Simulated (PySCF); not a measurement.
Input for PySCF:
```python
from pyscf import gto, scf

mol = gto.M(
    atom='''
Se   -0.000257    0.000685    0.132425
F     1.147607    1.568263   -0.130961
F     1.569159   -1.147982   -0.116094
F    -1.147122   -1.569557   -0.119176
F    -1.568674    1.146688   -0.134043
''',
    basis='3-21g',
    charge=-1,
    spin=5,
    verbose=4,
)

mf = scf.ROHF(mol)
mf.kernel()
```

Problem. Give the Mulliken (on the basis functions themselves) charges in atom order at the level HF/3-21G in PySCF.

Solution. Se1 0.67, F2 -0.42, F3 -0.42, F4 -0.42, F5 -0.42

Problem. Give the number of basis functions at the level HF/3-21G.

Solution. 58

Problem. Predict the nuclear repulsion energy from HF/3-21G.

Solution. 414.7776 Eh

Problem. Predict the total energy from HF/3-21G.

Solution. -2783.4741 Eh

The highest singly occupied orbitals have positive energies, but ROHF energies of open shells in PySCF average the alpha and beta Fock operators. They aren't ionization energies and don't show by themselves whether the anion is bound.

The input sets a sextet (five unpaired electrons), which is an excited spin state: the ground state of this anion is a doublet.
